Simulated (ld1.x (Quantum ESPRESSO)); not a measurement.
**holmium: RRKJ pseudisation with LDA (PZ), scalar-relativistic reference atom.**

- Element: holmium (Ho)
- Generator: ld1.x (Quantum ESPRESSO) 7.5
- Type: norm-conserving RRKJ (Kleinman–Bylander form)
- Functional: LDA (PZ)
- Relativity: scalar-relativistic
- Frozen core: [Kr] 4d10
- Valence charge: 21
- Reference configuration: 4f10.5 5s2 5p6 5d0.5 6s2 6p0
- Partial waves: 5p (bound): rc 1.90 bohr; 5d (bound): rc 2.65 bohr; 4f (bound): rc 1.05 bohr; 5s (bound): rc 1.30 bohr
- Local potential: the s channel
- Core correction: a·sin(br)/r model core inside 0.85 bohr

Occupied shells without a wave of their own: 6s. They enter only through the test configuration that unscreens the potential, and ld1.x also counts them in the model core charge.

(1) Estimate the cutoffs (Ry, on a coarse ladder) from which the occupation-weighted sum of valence levels, in a spherical-Bessel basis at the reference potential, stays within 10 and 1 mRy of its value at 400 Ry.

(2) What does a ghost test show?

(3) Which valence shell sets the plane-wave cutoff?

## Answers

(1) 260 Ry and over 300 Ry.

(2) No extra level below or beside the all-electron valence levels (p, d, f, s tested).

(3) 4f: its level needs 260 Ry to come within 1 mRy, against 120 Ry for 5s.

Its largest configuration-test error is -941 meV (4f11 5s2 5p6 5d0 6s0 6p0). 3 of 9 tests not solved or not reliable. Not counted: 4f11 5s2 5p6 5d0 6s2 6p0 (pseudo-atom not self-consistent, printed error -4519 eV); 4f11 5s2 5p6 5d1 6s1 6p0 (pseudo-atom not self-consistent, printed error -4517 eV); 4f11 5s2 5p6 5d0 6s2 6p0 (spin-polarised) (solver errors, printed error -4471 eV).

ld1.x takes every shell without a wave as core, so the model core holds the 6s electrons as well and exchange and correlation see them twice. This cancels in the reference configuration, but the file is broken for other ones, and its errors say nothing about a proper core correction.

Cost: the run behind this took 7.2 s on one thread (processor not recorded).
